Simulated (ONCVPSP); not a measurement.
**Logarithmic derivatives: As, ONCV**

| Item | Value |
| --- | --- |
| Element | arsenic (As) |
| Generator | ONCVPSP 4.0.1 |
| Type | optimised norm-conserving Vanderbilt (ONCV) |
| Functional | PBEsol |
| Relativity | fully relativistic |
| Frozen core | [Ar] |
| Valence charge | 15 |
| Reference configuration | 3d10 4s2 4p3 |
| Partial waves | 4s: rc 1.40 bohr, ncon 3, nbas 6, qcut 5.2 1/bohr, 2 projectors, debl 1 Ha; 4p: rc 2.00 bohr, ncon 3, nbas 6, qcut 4.7 1/bohr, 2 projectors, debl 0.6 Ha; 3d: rc 0.75 bohr, ncon 3, nbas 8, qcut 24.4 1/bohr, 2 projectors, debl 3.6 Ha; f scattering state at 0.04 Ha: rc 1.55 bohr, ncon 4, nbas 8, qcut 7.1 1/bohr, 1 projector |
| Local potential | polynomial inside 0.50 bohr (lpopt 5, dvloc0 0 Ha) |
| Core correction | Teter function fitted to the true core (icmod 2), fcfact 0.7 |

Open shells are filled in proportion to 2j + 1.

The phase is arctan(r·R′/R) of the radial function R(r), unwrapped; energies in Ha, scanned from -3 to 5 Ha. A pole is an energy at which the radial function vanishes at the test radius. The pseudo phase is shifted by a multiple of π to meet the all-electron one at the reference energy, and phase errors are pseudo minus all-electron; the curves can meet again beyond the range given. Levels narrower than the energy grid can be missing from the lists of poles.

Question: For each channel, where are the poles, and over which energies does the pseudopotential scatter like the atom?

Answer:

| channel | radius (bohr) | reference energy (Ha) | poles, all-electron | poles, pseudo | unbroken range about the reference energy with phases within 0.05 rad | phase error 1 Ha above the reference energy (rad) |
| --- | --- | --- | --- | --- | --- | --- |
| s | 1.42 | -0.53 | 4.47 | 4.51 | the whole range | -0.000 |
| p3/2 | 2.02 | -0.19 | 1.43 | 1.43 | below 3.3 | -0.000 |
| p1/2 | 2.02 | -0.20 | 1.37 | 1.37 | below 3.3 | -0.000 |
| d5/2 | 0.76 | -1.48 | 2.56 | 2.56 | the whole range | -0.000 |
| d3/2 | 0.76 | -1.51 | 2.48 | 2.48 | the whole range | -0.000 |
| f7/2 | 1.57 | 0.04 | none | 1.62 | below 1.6 | +0.001 |
| f5/2 | 1.57 | 0.04 | none | none | below 2.1 | +0.001 |

Note: ghosts flagged at negative energy: s at -153.5 eV, p3/2 at -142.0 eV, p1/2 at -135.2 eV; GHOST(+) flagged for f7/2 at 43.9 eV, f5/2 at 58.0 eV, s at 394.2 eV. A true bound ghost makes a file unfit for plane-wave use.

Phases in the f5/2 channel:

```tsv
E (Ha)	all-electron	pseudo
-2.98	1.301	1.301
-2.54	1.283	1.283
-2.10	1.262	1.262
-1.66	1.237	1.237
-1.22	1.205	1.205
-0.78	1.164	1.164
-0.34	1.110	1.110
0.10	1.034	1.034
0.54	0.921	0.921
0.98	0.741	0.741
1.42	0.436	0.438
1.86	-0.047	-0.046
2.30	-0.573	-0.534
2.74	-0.939	-0.915
3.18	-1.157	-1.135
3.62	-1.292	-1.270
4.06	-1.384	-1.361
4.50	-1.451	-1.426
4.94	-1.505	-1.476
```

Time and hardware: the ONCVPSP run behind this took 7.5 s of wall time on one thread (processor not recorded).
